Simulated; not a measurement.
Consider the redistribution: `[Cl][Ga]([Cl])[SeH]` + `CC(F)[TeH]` → `CC([SeH])[TeH]` + `[F][Ga]([Cl])[Cl]`.

Isolated molecules relaxed with PBE0-D4/def2-TZVP; ΔE leaves out vibrations. CCSD(T)/CBS is the MP2 limit (def2-TZVPP, def2-QZVPP) plus CCSD(T) − MP2 in def2-TZVPP, frozen cores. Functionals use def2-TZVPP. B3LYP here is the variant with VWN-RPA as its local correlation; programs differ in this. HSE06 is defined as in plane-wave codes. def2 core potentials past Kr. For Ga, Se, Te outer-core shells are correlated without core-valence functions, which leaves a few kJ/mol of doubt a bond. Scalar relativity is left out up to krypton. Each species was taken in one conformer, which may not be the lowest.

```json
{"level": "LDA (SPW92)", "ΔE (kcal/mol)": "2.2", "difference from CCSD(T)/CBS": "4.9"}
{"level": "PBE-D4", "ΔE (kcal/mol)": "0.8", "difference from CCSD(T)/CBS": "3.5"}
{"level": "revPBE-D4", "ΔE (kcal/mol)": "-0.4", "difference from CCSD(T)/CBS": "2.3"}
{"level": "BLYP-D4", "ΔE (kcal/mol)": "0.2", "difference from CCSD(T)/CBS": "2.9"}
{"level": "r2SCAN-D4", "ΔE (kcal/mol)": "0.7", "difference from CCSD(T)/CBS": "3.4"}
{"level": "PBE0-D4", "ΔE (kcal/mol)": "0.9", "difference from CCSD(T)/CBS": "3.6"}
{"level": "B3LYP-D4", "ΔE (kcal/mol)": "0.6", "difference from CCSD(T)/CBS": "3.3"}
{"level": "r2SCANh-D4", "ΔE (kcal/mol)": "0.7", "difference from CCSD(T)/CBS": "3.4"}
{"level": "r2SCAN0-D4", "ΔE (kcal/mol)": "0.7", "difference from CCSD(T)/CBS": "3.4"}
{"level": "HSE06-D4", "ΔE (kcal/mol)": "0.9", "difference from CCSD(T)/CBS": "3.6"}
{"level": "BHLYP-D4", "ΔE (kcal/mol)": "0.6", "difference from CCSD(T)/CBS": "3.3"}
{"level": "CAM-B3LYP-D4", "ΔE (kcal/mol)": "0.4", "difference from CCSD(T)/CBS": "3.1"}
{"level": "ωB97X-V", "ΔE (kcal/mol)": "-0.9", "difference from CCSD(T)/CBS": "1.8"}
{"level": "B2PLYP", "ΔE (kcal/mol)": "-1.5", "difference from CCSD(T)/CBS": "1.2"}
{"level": "PBE", "ΔE (kcal/mol)": "1.5", "difference from CCSD(T)/CBS": "4.2"}
{"level": "revPBE", "ΔE (kcal/mol)": "1.6", "difference from CCSD(T)/CBS": "4.3"}
{"level": "BLYP", "ΔE (kcal/mol)": "1.8", "difference from CCSD(T)/CBS": "4.5"}
{"level": "r2SCAN", "ΔE (kcal/mol)": "0.8", "difference from CCSD(T)/CBS": "3.5"}
{"level": "PBE0", "ΔE (kcal/mol)": "1.4", "difference from CCSD(T)/CBS": "4.1"}
{"level": "B3LYP", "ΔE (kcal/mol)": "1.8", "difference from CCSD(T)/CBS": "4.5"}
{"level": "r2SCANh", "ΔE (kcal/mol)": "0.8", "difference from CCSD(T)/CBS": "3.5"}
{"level": "HSE06", "ΔE (kcal/mol)": "1.5", "difference from CCSD(T)/CBS": "4.2"}
{"level": "BHLYP", "ΔE (kcal/mol)": "1.5", "difference from CCSD(T)/CBS": "4.2"}
{"level": "CAM-B3LYP", "ΔE (kcal/mol)": "0.9", "difference from CCSD(T)/CBS": "3.6"}
{"level": "LC-ωPBE", "ΔE (kcal/mol)": "-1.0", "difference from CCSD(T)/CBS": "1.7"}
{"level": "RPA@PBE/def2-TZVPP", "ΔE (kcal/mol)": "-3.1", "difference from CCSD(T)/CBS": "-0.4"}
{"level": "HF/def2-SVP", "ΔE (kcal/mol)": "2.7", "difference from CCSD(T)/CBS": "5.4"}
{"level": "MP2/def2-SVP", "ΔE (kcal/mol)": "-5.4", "difference from CCSD(T)/CBS": "-2.7"}
{"level": "CCSD/def2-SVP", "ΔE (kcal/mol)": "-2.0", "difference from CCSD(T)/CBS": "0.7"}
{"level": "CCSD(T)/def2-SVP", "ΔE (kcal/mol)": "-2.3", "difference from CCSD(T)/CBS": "0.4"}
{"level": "HF/def2-TZVPP", "ΔE (kcal/mol)": "1.6", "difference from CCSD(T)/CBS": "4.3"}
{"level": "MP2/def2-TZVPP", "ΔE (kcal/mol)": "-6.7", "difference from CCSD(T)/CBS": "-4.0"}
{"level": "SCS-MP2/def2-TZVPP", "ΔE (kcal/mol)": "-5.7", "difference from CCSD(T)/CBS": "-3.0"}
{"level": "CCSD/def2-TZVPP", "ΔE (kcal/mol)": "-2.8", "difference from CCSD(T)/CBS": "-0.1"}
{"level": "CCSD(T)/def2-TZVPP", "ΔE (kcal/mol)": "-3.4", "difference from CCSD(T)/CBS": "-0.7"}
{"level": "HF/def2-QZVPP", "ΔE (kcal/mol)": "0.7", "difference from CCSD(T)/CBS": "3.4"}
{"level": "MP2/def2-QZVPP", "ΔE (kcal/mol)": "-6.6", "difference from CCSD(T)/CBS": "-3.9"}
{"level": "HF/CBS(def2)", "ΔE (kcal/mol)": "0.5", "difference from CCSD(T)/CBS": "3.2"}
{"level": "MP2/CBS(def2)", "ΔE (kcal/mol)": "-5.9", "difference from CCSD(T)/CBS": "-3.2"}
{"level": "CCSD/CBS(def2)", "ΔE (kcal/mol)": "-2.1", "difference from CCSD(T)/CBS": "0.6"}
{"level": "CCSD(T)/CBS", "ΔE (kcal/mol)": "-2.7", "difference from CCSD(T)/CBS": "0"}
```

(1) What do rigid-rotor, harmonic-oscillator terms from PBE0-D4/def2-TZVP frequencies (298.15 K, 1 bar) make of the CCSD(T)/CBS value? (Estimate.)

Largest T1 diagnostic among the species: 0.012.

Answers

(1) The calculation gave: ΔZPE = -0.3 kcal/mol, ΔH = -3.1 kcal/mol, ΔS = -14 J/(mol·K), ΔG = -2.1 kcal/mol.

In def2-TZVPP, CCSD(T) changes the Hartree–Fock value by −5.0 kcal/mol (the triples alone add −0.6 kcal/mol) and MP2 changes it by −8.2 kcal/mol. Leaving LDA and LC-ωPBE aside and taking each functional with its dispersion term where it has one, the values, not all of them listed here, spread over 3.0 kcal/mol, from PBE-QIDH to HSE06-D4. The D4 term adds −1.2 kcal/mol with B3LYP and −0.6 kcal/mol with PBE0; it sums over pairs of atoms, weighted by their polarisabilities, and B3LYP, whose exchange is more repulsive, gets the larger term.

CCSD(T)/CBS has its own doubt, a few kJ/mol and more with outer-core shells, so smaller differences from it don't rank the levels.

Wall-clock times of runs on species here (4 to 10 atoms): revPBE-D4/def2-TZVPP single point (4 runs), 1.3 to 3.2 s each on 2 to 4 threads; LC-wPBE/def2-TZVPP single point (3 runs), 1.7 to 4.2 s each on 2 to 4 threads; B3LYP-D4/def2-TZVPP single point (4 runs), 2.8 to 11 s each on 2 to 4 threads; CCSD(T)/def2-SVP single point (4 runs), 1.7 to 15 s each on 2 to 4 threads; MP2/def2-QZVPP single point (3 runs), 13 to 32 s each on 4 threads; PBE0-D4/def2-TZVP vibrational analysis (4 runs), 30 s to 4.3 min each on 2 to 4 threads. They ran on various AMD EPYC and Arm Neoverse processors. The hosts were shared, so the times are rough. The program was a development build.
